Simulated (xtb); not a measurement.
Input for xtb:
```
$ xtb mol.xyz --gfn 1 --chrg 1 --alpb dmso --json

# file mol.xyz
11

Cl    -1.22167128     1.77223728     0.10830500
C     -0.25178011     0.36524890     0.02232110
C     -0.85837740    -0.89049302    -0.03048116
C     -0.08756851    -2.07023416    -0.10188757
C      1.18677349    -1.72161223    -0.10521120
C      1.96700850    -0.65620599    -0.06473070
C      1.13864225     0.48392226     0.00563480
H     -1.93418847    -1.00303603    -0.01860456
H     -0.53489595    -3.04929720    -0.14347240
H      3.04194601    -0.58759570    -0.07878547
H      1.62736082     1.44814055     0.04580580
```

### Question
What does this run give for the total energy, partial charges in atom order, HOMO-LUMO gap?

### Answer

| Item | Result |
|---|---|
| total energy | -18.5745 Eh |
| partial charges in atom order | Cl1 0.03, C2 0.11, C3 0.01, C4 0.02, C5 0.22, C6 0.02, C7 0.01, H8 0.13, H9 0.16, H10 0.16, H11 0.13 |
| HOMO-LUMO gap | 1.16 eV |
